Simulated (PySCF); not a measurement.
Results of a calculation; reference values are marked as such.
# C2H9GeSi

The system: C2H9GeSi, a small molecule (built as: Ge site whose three back bonds go to SiH3, CH3, CH3); neutral, doublet. The structure, one conformer, was relaxed in the gas phase by PBE0-D3(BJ)/def2-SVP. No frequency run checks that it is a minimum.

SMILES: [CH3][Ge]([CH3])[SiH3]

```xyz
13

Ge    0.637   -0.009    0.253
Si   -1.092    0.950    1.586
C     0.899    0.944   -1.449
C     0.328   -1.917   -0.120
H    -0.770    2.383    1.873
H    -2.441    0.904    0.927
H    -1.191    0.214    2.885
H     0.017    0.803   -2.095
H     1.781    0.548   -1.973
H     1.043    2.020   -1.280
H    -0.565   -2.031   -0.757
H     1.191   -2.345   -0.652
H     0.171   -2.481    0.810
```
(Å; atoms numbered from 1)

EPR values by unrestricted B3LYP, IGLO-III on C Si, def2-TZVP-core on Ge, pcH-1 on H (-core: s and p functions uncontracted, three tight s functions added).

**Question.** Predict g and the largest hyperfine couplings. Where does the spin sit?

**Answer.** g = 2.0019, 2.0181, 2.0244. The spin sits on Ge1 (85 %, bonded to 2 C + 1 Si) by Mulliken populations.
| atom | isotope | isotropic (MHz) | dipolar, principal values (MHz) |
| --- | --- | --- | --- |
| Ge1 | 73Ge | -162.2 | -64.9, 32.2, 32.7 |
| Si2 | 29Si | -62.8 | -15.1, 5.7, 9.4 |
| H6 | 1H | 73.0 | -2.5, -0.1, 2.6 |
| H11 | 1H | 58.3 | -3.9, 0.8, 3.1 |
| H8 | 1H | 58.1 | -3.9, 0.8, 3.1 |
| C3 | 13C | 18.3 | -3.9, -3.5, 7.4 |

**Question.** How do the isotropic couplings move with BHandHLYP?

**Answer.** Ge1 -162.2 to -179.9 MHz, Si2 -62.8 to -62.1 MHz, H6 73.0 to 70.1 MHz, H11 58.3 to 56.5 MHz.

Hyperfine couplings lack scalar relativity, which matters from Cu on.

The 2 runs behind this took 120 s in all, one thread each of AMD EPYC 9R45 96-Core on a shared host, launched as `OMP_NUM_THREADS=1 python cluster_run.py task.json out`.
